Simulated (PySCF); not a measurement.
A small calculation by hand: chemical shift, span and skew from a shielding tensor

Si(Me)3(Cl) (C3H9ClSi), SMILES C[Si](C)(C)Cl. Atoms are numbered in the order given.

```xyz
14

C     -1.5548    -0.8976    -0.9006
Si     0.0000     0.0000    -0.3370
C      0.0000     1.7953    -0.9006
C      1.5548    -0.8976    -0.9006
Cl     0.0000     0.0000     1.7714
H     -1.6053    -0.9268    -2.0092
H     -1.5676    -1.9409    -0.5262
H     -2.4646    -0.3871    -0.5262
H      0.8971     2.3280    -0.5262
H      0.0000     1.8537    -2.0092
H     -0.8971     2.3280    -0.5262
H      1.6053    -0.9268    -2.0092
H      1.5676    -1.9409    -0.5262
H      2.4646    -0.3871    -0.5262
```

The structure is a stationary point at PBE-D3(BJ)/def2-SVP. The isomer is the one that the SMILES or the coordinates give; other isomers of the formula were not compared.

GIAO shieldings from PBE0/pcSseg-1 (PySCF), non-relativistic, no solvent. The symmetric part of the tensor of C1 has the principal values 170.0, 178.0, 188.1 ppm. The same nucleus in TMS has σ = 186.3 ppm at this level (PySCF, at its B3LYP-D3(BJ)/def2-TZVP geometry). The two geometries come from different levels. PBE/def2-SVP gives longer C–H bonds, which lower the carbon shielding, so the small shift against this TMS value comes out too high and is only a rough one.

Q: Work out the isotropic shielding, the ¹³C shift against TMS, the span and the skew.

A: 
σ(iso) = (σ11 + σ22 + σ33)/3 = 178.7 ppm. δ = σ(ref) − σ(iso) = 186.3 − (178.7) = 7.6 ppm.
Span Ω = σ33 − σ11 = 18.1 ppm. Skew κ = 3(σ(iso) − σ22)/Ω = 0.12. Tumbling in solution averages the tensor to δ; in a static solid the shielding alone would spread this spin-1/2 line over Ω.
